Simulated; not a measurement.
C2H8SSi (`CSC[SiH3]`). The species carries charge 0 and has multiplicity 1. All single points use the PBE0-D4/def2-TZVP geometry. It is one conformer, not always the lowest.

```xyz
12

C     0.154    0.442   -2.274
S    -0.819    0.553   -0.767
C     0.296   -0.235    0.399
Si   -0.456   -0.262    2.124
H    -0.435    0.899   -3.070
H     0.355   -0.598   -2.536
H     1.095    0.987   -2.174
H     1.247    0.305    0.440
H     0.503   -1.266    0.090
H     0.500   -0.931    3.047
H    -1.736   -1.016    2.119
H    -0.704    1.122    2.601
```

(1) What is the dipole moment at PBE/def2-TZVPP? (Estimate.)

(2) And with r2SCAN, B3LYP, ωB97M-V? (Best estimate.)

(3) Give the Mulliken charges with PBE, r2SCAN, B3LYP in def2-TZVPP. (Estimate.)

Answers

(1) The calculation gave: 1.84 D, with components (1.54, -0.53, -0.86) D in this frame, pointing from negative to positive charge.

(2) Computed: r2SCAN 1.92 D, B3LYP 1.83 D, ωB97M-V 1.83 D.

(3) Computed: 
```json
{"atom": "C1", "PBE": "-0.27", "r2SCAN": "-0.16", "B3LYP": "-0.28"}
{"atom": "S2", "PBE": "-0.12", "r2SCAN": "-0.12", "B3LYP": "-0.10"}
{"atom": "C3", "PBE": "-0.21", "r2SCAN": "-0.18", "B3LYP": "-0.24"}
{"atom": "Si4", "PBE": "0.19", "r2SCAN": "0.27", "B3LYP": "0.26"}
{"atom": "H5", "PBE": "0.12", "r2SCAN": "0.08", "B3LYP": "0.12"}
{"atom": "H6", "PBE": "0.11", "r2SCAN": "0.07", "B3LYP": "0.11"}
{"atom": "H7", "PBE": "0.11", "r2SCAN": "0.07", "B3LYP": "0.11"}
{"atom": "H8", "PBE": "0.11", "r2SCAN": "0.08", "B3LYP": "0.11"}
{"atom": "H9", "PBE": "0.11", "r2SCAN": "0.08", "B3LYP": "0.11"}
{"atom": "H10", "PBE": "-0.05", "r2SCAN": "-0.07", "B3LYP": "-0.07"}
{"atom": "H11", "PBE": "-0.04", "r2SCAN": "-0.06", "B3LYP": "-0.06"}
{"atom": "H12", "PBE": "-0.04", "r2SCAN": "-0.06", "B3LYP": "-0.06"}
```

B3LYP here is the variant with VWN-RPA as its local correlation; programs differ in this.

Wall-clock times of runs on this molecule (12 atoms): PBE0-D4/def2-TZVPP single point, 3.1 s; B97M-V/def2-TZVPP single point, 9 s; wB97M-V/def2-TZVPP single point, 12 s; PBE0-D4/def2-TZVP relaxation, 16 s; PBE0-D4/def2-TZVP vibrational analysis, 2.2 min. They ran on 4 threads of Arm Neoverse V2. The hosts were shared, so the times are rough. The program was a development build.
